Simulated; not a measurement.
# Nudged elastic band run: Cl3HOSi

Input:

```yaml
crystal:
  periodic: [false, false, false]
  atoms:
    - { symbol: Si, position_ang: [-0.100935, 0.245059, 0.151474] }
    - { symbol: Cl, position_ang: [-1.776854, 0.454906, -1.010826] }
    - { symbol: O, position_ang: [0.511678, -1.267568, 0.035312] }
    - { symbol: H, position_ang: [0.679238, -1.625027, -0.846167] }
    - { symbol: Cl, position_ang: [1.257285, 1.660292, -0.440244] }
    - { symbol: Cl, position_ang: [-0.570312, 0.532538, 2.110451] }
basis:
  gaussian: { orbitals: def2-SVP }
hamiltonian:
  xc: r2scan
  dispersion: d4
neb:
  order_check: false
  images: 7
  f_tol: 0.05
  max_iterations: 60
  optimiser: lbfgs
  climbing: immediate
  final_atoms:
    - { symbol: Si, position_ang: [-0.02444163, 0.30106604, 0.04845297] }
    - { symbol: Cl, position_ang: [-1.74701576, 0.47305465, -1.05051464] }
    - { symbol: O, position_ang: [0.78867191, -1.06333992, -0.34510918] }
    - { symbol: H, position_ang: [0.30219545, -1.89756568, -0.33203206] }
    - { symbol: Cl, position_ang: [1.22040134, 1.85954804, -0.35230829] }
    - { symbol: Cl, position_ang: [-0.53971131, 0.32743687, 2.03151121] }
  initial_path:
    images:
      - { positions_ang: [[-0.100935, 0.245059, 0.151474], [-1.776854, 0.454906, -1.010826], [0.511678, -1.267568, 0.035312], [0.679238, -1.625027, -0.846167], [1.257285, 1.660292, -0.440244], [-0.570312, 0.532538, 2.110451]] }
      - { positions_ang: [[-0.00370433, 0.25103321, 0.20910367], [-1.70727305, 0.29865766, -1.08211954], [0.5595652, -1.24576889, 0.01348444], [0.44958468, -1.55038425, -0.85856933], [1.26780071, 1.70385464, -0.40128905], [-0.56587321, 0.54280762, 2.11938981]] }
      - { positions_ang: [[0.09352634, 0.25700742, 0.26673335], [-1.6376921, 0.14240932, -1.15341307], [0.6074524, -1.22396977, -0.00834312], [0.21993137, -1.4757415, -0.87097167], [1.27831642, 1.74741729, -0.3623341], [-0.56143443, 0.55307725, 2.12832861]] }
      - { positions_ang: [[0.19075701, 0.26298163, 0.32436302], [-1.56811115, -0.01383902, -1.22470661], [0.6553396, -1.20217066, -0.03017068], [-0.00972195, -1.40109875, -0.883374], [1.28883212, 1.79097993, -0.32337915], [-0.55699564, 0.56334687, 2.13726742]] }
      - { positions_ang: [[0.28798768, 0.26895584, 0.38199269], [-1.4985302, -0.17008736, -1.29600014], [0.70322681, -1.18037155, -0.05199824], [-0.23937527, -1.32645601, -0.89577634], [1.29934783, 1.83454258, -0.28442419], [-0.55255685, 0.5736165, 2.14620622]] }
      - { positions_ang: [[0.20988035, 0.27698339, 0.29860776], [-1.56065159, -0.00930185, -1.23462877], [0.72458808, -1.15111364, -0.12527598], [-0.10398259, -1.46923342, -0.75484027], [1.27961121, 1.84079394, -0.30139522], [-0.54934547, 0.51207159, 2.11753247]] }
      - { positions_ang: [[0.13177302, 0.28501094, 0.21522283], [-1.62277298, 0.15148365, -1.17325739], [0.74594936, -1.12185573, -0.19855371], [0.03141009, -1.61201084, -0.6139042], [1.25987459, 1.84704531, -0.31836624], [-0.54613408, 0.45052668, 2.08885872]] }
      - { positions_ang: [[0.0536657, 0.29303849, 0.1318379], [-1.68489437, 0.31226915, -1.11188601], [0.76731063, -1.09259783, -0.27183145], [0.16680277, -1.75478826, -0.47296813], [1.24013796, 1.85329667, -0.33533727], [-0.54292269, 0.38898177, 2.06018496]] }
      - { positions_ang: [[-0.02444163, 0.30106604, 0.04845297], [-1.74701576, 0.47305465, -1.05051464], [0.78867191, -1.06333992, -0.34510918], [0.30219545, -1.89756568, -0.33203206], [1.22040134, 1.85954804, -0.35230829], [-0.53971131, 0.32743687, 2.03151121]] }
```

Run as:

```bash
$ dft run input.yaml --threads 2 --pin off --max-ram 3072MiB --backend cpu --events-out ev --progress --plain --runs-dir out
```

Output, in part (warnings, iteration lines, the closing report on the highest movable image, with atoms numbered from 0):

```
NEB end point (image 0): max|allowed force component| = 1.618e-2 eV/Å (the criterion of neb.relax_end_points is 1.000e-2)
NEB end point (image 8): max|allowed force component| = 9.392e-3 eV/Å (the criterion of neb.relax_end_points is 1.000e-2)
NEB iter   1: max|band force component| = 3.183e0 eV/Å  barrier→ = 2.2283 eV  barrier← = 2.2284 eV  CI = image 4  Δτ_max = 0.0529 Å  (239 SCF iters)
NEB iter   2: max|band force component| = 2.317e0 eV/Å  barrier→ = 1.8796 eV  barrier← = 1.8796 eV  CI = image 4  Δτ_max = 0.0895 Å  (202 SCF iters)
NEB iter   3: max|band force component| = 1.593e0 eV/Å  barrier→ = 1.3283 eV  barrier← = 1.3283 eV  CI = image 4  Δτ_max = 0.0763 Å  (210 SCF iters)
NEB iter   4: max|band force component| = 1.925e0 eV/Å  barrier→ = 1.0754 eV  barrier← = 1.0755 eV  CI = image 4  Δτ_max = 0.0381 Å  (204 SCF iters)
NEB iter   5: max|band force component| = 1.352e0 eV/Å  barrier→ = 0.9176 eV  barrier← = 0.9176 eV  CI = image 4  Δτ_max = 0.0390 Å  (203 SCF iters)
NEB iter   6: max|band force component| = 1.560e0 eV/Å  barrier→ = 0.7658 eV  barrier← = 0.7659 eV  CI = image 4  Δτ_max = 0.0301 Å  (203 SCF iters)
NEB iter   7: max|band force component| = 1.178e0 eV/Å  barrier→ = 0.6757 eV  barrier← = 0.6758 eV  CI = image 4  Δτ_max = 0.0887 Å  (207 SCF iters)
NEB iter   8: max|band force component| = 2.132e0 eV/Å  barrier→ = 0.5201 eV  barrier← = 0.5201 eV  CI = image 4  Δτ_max = 0.0429 Å  (203 SCF iters)
NEB iter   9: max|band force component| = 1.362e0 eV/Å  barrier→ = 0.4401 eV  barrier← = 0.4402 eV  CI = image 4  Δτ_max = 0.0168 Å  (204 SCF iters)
NEB iter  10: max|band force component| = 1.201e0 eV/Å  barrier→ = 0.4026 eV  barrier← = 0.4026 eV  CI = image 4  Δτ_max = 0.2000 Å  (207 SCF iters)
NEB iter  11: max|band force component| = 6.985e-1 eV/Å  barrier→ = 0.1219 eV  barrier← = 0.1220 eV  CI = image 4  Δτ_max = 0.2000 Å  (198 SCF iters)
NEB iter  12: max|band force component| = 1.084e0 eV/Å  barrier→ = 0.0650 eV  barrier← = 0.0651 eV  CI = image 4  Δτ_max = 0.0187 Å  (198 SCF iters)
NEB iter  13: max|band force component| = 5.512e-1 eV/Å  barrier→ = 0.0332 eV  barrier← = 0.0333 eV  CI = image 4  Δτ_max = 0.0059 Å  (202 SCF iters)
NEB iter  14: max|band force component| = 4.028e-1 eV/Å  barrier→ = 0.0291 eV  barrier← = 0.0291 eV  CI = image 4  Δτ_max = 0.0167 Å  (210 SCF iters)
NEB iter  15: max|band force component| = 3.358e-1 eV/Å  barrier→ = 0.0252 eV  barrier← = 0.0252 eV  CI = image 6  Δτ_max = 0.0055 Å  (205 SCF iters)
NEB iter  16: max|band force component| = 2.578e-1 eV/Å  barrier→ = 0.0239 eV  barrier← = 0.0239 eV  CI = image 6  Δτ_max = 0.0059 Å  (210 SCF iters)
NEB iter  17: max|band force component| = 2.499e-1 eV/Å  barrier→ = 0.0232 eV  barrier← = 0.0232 eV  CI = image 6  Δτ_max = 0.0278 Å  (196 SCF iters)
NEB iter  18: max|band force component| = 4.432e-1 eV/Å  barrier→ = 0.0206 eV  barrier← = 0.0206 eV  CI = image 2  Δτ_max = 0.0063 Å  (204 SCF iters)
NEB iter  19: max|band force component| = 1.763e-1 eV/Å  barrier→ = 0.0194 eV  barrier← = 0.0194 eV  CI = image 6  Δτ_max = 0.0034 Å  (210 SCF iters)
NEB iter  20: max|band force component| = 1.551e-1 eV/Å  barrier→ = 0.0190 eV  barrier← = 0.0190 eV  CI = image 6  Δτ_max = 0.0020 Å  (178 SCF iters)
NEB iter  21: max|band force component| = 1.511e-1 eV/Å  barrier→ = 0.0187 eV  barrier← = 0.0187 eV  CI = image 6  Δτ_max = 0.0550 Å  (142 SCF iters)
NEB iter  22: max|band force component| = 2.286e-1 eV/Å  barrier→ = 0.0162 eV  barrier← = 0.0162 eV  CI = image 3  Δτ_max = 0.0047 Å  (196 SCF iters)
NEB iter  23: max|band force component| = 1.708e-1 eV/Å  barrier→ = 0.0154 eV  barrier← = 0.0155 eV  CI = image 3  Δτ_max = 0.0013 Å  (190 SCF iters)
NEB iter  24: max|band force component| = 9.208e-2 eV/Å  barrier→ = 0.0151 eV  barrier← = 0.0151 eV  CI = image 3  Δτ_max = 0.0039 Å  (156 SCF iters)
NEB iter  25: max|band force component| = 5.640e-2 eV/Å  barrier→ = 0.0149 eV  barrier← = 0.0150 eV  CI = image 3  Δτ_max = 0.0033 Å  (189 SCF iters)
NEB iter  26: max|band force component| = 6.639e-2 eV/Å  barrier→ = 0.0149 eV  barrier← = 0.0149 eV  CI = image 3  Δτ_max = 0.0011 Å  (157 SCF iters)
NEB iter  27: max|band force component| = 4.326e-2 eV/Å  barrier→ = 0.0149 eV  barrier← = 0.0149 eV  CI = image 3  Δτ_max = 0.0000 Å  (332 SCF iters)
Total energy: -47494.65016258 eV, -1745.3962004446 hartree
Atom 0 at    -0.024831     0.275419     0.134987 Å, force     0.001878    -0.016120    -0.008328 eV/Å
Atom 1 at    -1.674096     0.400277    -1.080534 Å, force    -0.014935     0.013288    -0.006114 eV/Å
Atom 2 at     0.688140    -1.185206    -0.057451 Å, force     0.005534     0.022954     0.033581 eV/Å
Atom 3 at     0.315190    -1.766305    -0.730796 Å, force     0.000127    -0.037268    -0.028866 eV/Å
Atom 4 at     1.285077     1.765287    -0.347607 Å, force     0.002090     0.011766     0.004043 eV/Å
Atom 5 at    -0.589381     0.510728     2.081400 Å, force     0.005306     0.005378     0.005685 eV/Å
Dipole moment:    -0.069009    -0.289148    -0.228883 e Å
```

It converged. Another band between the same ends (7 images) ends at a top of the same energy, where a vibrational analysis finds 1 clearly imaginary mode.

Final band:

```csv
image,path coordinate (Å),energy (kcal/mol)
0,0.00,0.0
1,0.17,0.1
2,0.35,0.3
3,0.52,0.3
4,0.72,0.3
5,0.92,0.3
6,1.11,0.3
7,1.31,0.1
8,1.52,0.0
```

Run time: 5.8 min on 2 threads of Intel(R) Xeon(R) Platinum 8488C (Sapphire Rapids), with other jobs on the host, peak memory 0.18 GiB.
